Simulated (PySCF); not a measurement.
IAO charges from PBE0/pcSseg-1 densities (PySCF) at PBE0-D3(BJ)/def2-SVP geometries, gas phase, one conformer each. Species are given as SMILES. The IAO scheme projects the occupied orbitals on a minimal set of polarised atomic orbitals and counts the electrons in each atom's part of it.

Question: Rank these species by the lowest charge on any of their atoms, lowest value first.
A. `C1=C[Se]C=C1`
B. `Sc1cccs1`
C. `CCC(O)CC`
D. `C=CC(F)(F)F`
E. `Cc1ccco1`

Answer: C (-0.549 e), E (-0.427 e), A (-0.346 e), B (-0.317 e), D (-0.282 e).

For each of these, name the hydrogen and the heavy atom of highest charge and the atom of lowest charge, and give the mean charge of the hydrogens: `[CH2:1]=[CH:2][C:3]([F:4])([F:5])[F:6]`; `[CH3:1][c:2]1[cH:3][cH:4][cH:5][o:6]1`; `[SH:1][c:2]1[cH:3][cH:4][cH:5][s:6]1`; `[cH:1]1[cH:2][cH:3][se:4][cH:5]1`; `[CH3:1][CH2:2][CH:3]([OH:4])[CH2:5][CH3:6]`.

```csv
SMILES,H of highest charge,its q (e),heavy atom of highest charge,its q (e),atom of lowest charge,its q (e),mean q of all H (e)
C=CC(F)(F)F,H on C2 (vinylic hydrogen),+0.169,C3 (CF3 carbon),+0.806,F6 or F5 (fluorine of a CF3 group),-0.282,+0.167
Cc1ccco1,H on C5 (aromatic hydrogen),+0.168,C2 (substituted aromatic carbon),+0.171,C1 (benzylic-type carbon),-0.427,+0.160
Sc1cccs1,H on C5 (aromatic hydrogen),+0.174,S6 (thiophene-type sulfur),+0.354,C5 (aromatic CH next to a ring sulfur),-0.317,+0.151
c1cc[se]c1,H on C5 or H on C3 (aromatic hydrogen),+0.170,Se4 (selenium bonded to 2 C),+0.390,C5 or C3 (aromatic CH carbon),-0.346,+0.165
CCC(O)CC,H on O4 (hydroxyl hydrogen),+0.339,C3 (carbinol carbon (C–OH)),+0.100,O4 (alcohol oxygen),-0.549,+0.149
```

'Or' marks atoms within 0.002 e of each other.

The calculation is non-relativistic, for selenium too.

Run times: 5 timed runs behind this (PBE0/pcSseg-1 NMR shielding; inputs of 9 to 18 atoms) took 8.1 to 18 s of wall time each (median 11 s), on one thread of Intel Xeon at 2.3 GHz (where recorded). Some hosts were shared with other jobs, which can slow a run.
